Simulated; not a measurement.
The numbers below are computed, except where a source is named.
The mean radii <r> (bohr) of the occupied orbitals of an atom or ion are listed with their occupations. Code: a radial shooting solver on a logarithmic mesh with Libxc functionals. Model: non-relativistic Kohn-Sham, r2SCAN, spin-polarised, spherical densities, point nucleus; meta-GGA in the generalised Kohn-Sham scheme.

orbital  occ.      <r>
1s up       1  0.01313
1s down     1  0.01313
2s down     1  0.05451
2s up       1  0.05451
2p up       3  0.04586
2p down     3  0.04586
3s up       1   0.1335
3s down     1   0.1335
3p up       3   0.1259
3p down     3   0.1259
3d up       5   0.1082
3d down     5   0.1082
4s up       1   0.2739
4s down     1   0.2739
4p up       3   0.2706
4p down     3   0.2706
4d up       5   0.2615
4d down     5   0.2615
4f up       7   0.2398
4f down     7   0.2398
5s up       1   0.5315
5s down     1   0.5315
5p up       3   0.5426
5p down     3   0.5426
5d up       5   0.5682
5d down     5   0.5682
5f up       7   0.6309
5f down     7   0.6308
6s up       1    1.089
6s down     1    1.090
6p up       3    1.167
6p down     3    1.167
6d up       5    1.426
6d down     5    1.413
7s up       1    2.766
7s down     1    2.716
7p up       3    3.323

Name the element and its charge. Open shells, if any, are filled with parallel spins first.

Answer. Z = 115, moscovium, charge 0: Mc in [Rn] 5f14 6d10 7s2 7p3. The 1s radius gives Z: for a bare nucleus <r> = 1.5/Z, 0.01304 bohr for Z = 115, and screening makes it slightly larger (0.01313 here). The occupations add up to 115, and the charge is Z minus that.

Run time: the calculation behind this took 0.34 s on one thread (processor not recorded).
